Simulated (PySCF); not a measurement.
# How methods differ on the ionisation energy of At²⁺

At²⁺ [Xe] 4f14 5d10 6s2 6p3 (4S) → At³⁺ [Xe] 4f14 5d10 6s2 6p2 (3P), as a difference of total energies. Calculation: PySCF 2.14, in aug-cc-pwCVTZ-DK3 (11s10p8d5f1g, 125 functions); scalar relativity by spin-free X2C-1e. Correlated levels: valence: [Xe] 4f14 5d10 frozen; valence and next inner shell: [Kr] 4d10 4f14 frozen. The calculations carry no spin-orbit coupling.

| method | ionisation energy (eV) | difference from reference (eV) |
| --- | --- | --- |
| UHF | 28.230 | +1.650 |
| LDA | 28.860 | +2.280 |
| PBE | 28.615 | +2.035 |
| PBE0 | 28.735 | +2.155 |
| r2SCAN | 28.873 | +2.293 |
| MP2 (valence) | 28.607 | +2.027 |
| SCS-MP2 (valence) | 28.496 | +1.916 |
| MP2 (valence and next inner shell) | 28.909 | +2.329 |
| SCS-MP2 (valence and next inner shell) | 28.709 | +2.129 |

Reference: 26.58 ± 0.05 eV (semi-empirical (NIST evaluation); NIST Atomic Spectra Database, ionization energies).

Spin-orbit coupling is strong in these open shells (close to jj coupling). The scalar numbers leave it out and a first-order estimate fails, so it can dominate the gap to the real levels.

Errors of the correlated levels include the incompleteness of this basis and the frozen core.
